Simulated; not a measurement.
Reactions of H8Si2Sn (`[SiH3][SiH2][SnH3]`).

Computed with an electronic-structure code on PBE0-D4/def2-TZVP structures; ΔE is electronic, products minus reactants. CCSD(T)/CBS adds triple-zeta CCSD(T) − MP2 to the extrapolated MP2 energy (def2 sets, frozen cores). This one scheme is used for every species. Functionals use def2-TZVPP. def2 core potentials past Kr. For In, Sn outer-core shells are correlated without core-valence functions, which leaves a few kJ/mol of doubt a bond. Each species was taken in one conformer, which may not be the lowest.

| reaction | CCSD(T)/CBS(def2) (eV) |
| --- | --- |
| `[SiH3][SiH2][SnH3]` + `[CH3][In]([Cl])[Cl]` → `C[SiH2][SnH3]` + `[SiH3][In]([Cl])[Cl]` | -0.37 |
| `[SiH3][SiH2][SnH3]` + `O=C[SiH2][SiH3]` → `O=C[SiH2][SiH2][SiH3]` + `[SiH3][SnH3]` | ? |
| `[SiH3][SiH2][SnH3]` + `CNCS` → `CNCS[SiH3]` + `[SiH3][SnH3]` | ? |
| `[SiH3][SiH2][SnH3]` + `O[Si](Cl)(Cl)Cl` → `[SiH3]O[Si](Cl)(Cl)Cl` + `[SiH3][SnH3]` | -0.99 |
| `[SiH3][SiH2][SnH3]` + `[CH3][AlH][OH]` → `[CH3][AlH][O][SiH2][SiH3]` + `[SnH4]` | -0.63 |
| `[SiH3][SiH2][SnH3]` + `C=C=CS` → `S[SiH2][SnH3]` + `C=C=C[SiH3]` | -1.08 |
| `[SiH3][SiH2][SnH3]` + `C=S` → `S=C[SiH2][SnH3]` + SiH₄ | 0.08 |

**Question.** Fill in the missing values. (Estimate.)

**Answer.** The program gave: `[SiH3][SiH2][SnH3]` + `O=C[SiH2][SiH3]` → `O=C[SiH2][SiH2][SiH3]` + `[SiH3][SnH3]`: -0.02 eV; `[SiH3][SiH2][SnH3]` + `CNCS` → `CNCS[SiH3]` + `[SiH3][SnH3]`: -0.58 eV.

Largest T1 diagnostic: 0.016, for `C=S`.

Wall-clock times of runs on species here (4 to 14 atoms): PBE0-D4/def2-TZVPP single point (20 runs), 0.45 to 6 s each on 2 to 4 threads, plus one NVIDIA H100 GPU for one of the runs; PBE0-D4/def2-TZVP vibrational analysis (15 runs), 9 s to 2.7 min each on 2 to 4 threads. They ran on various AMD EPYC, Arm Neoverse and Intel Xeon processors (where recorded). Some hosts and some GPUs were shared, so the times are rough. The program was a development build.
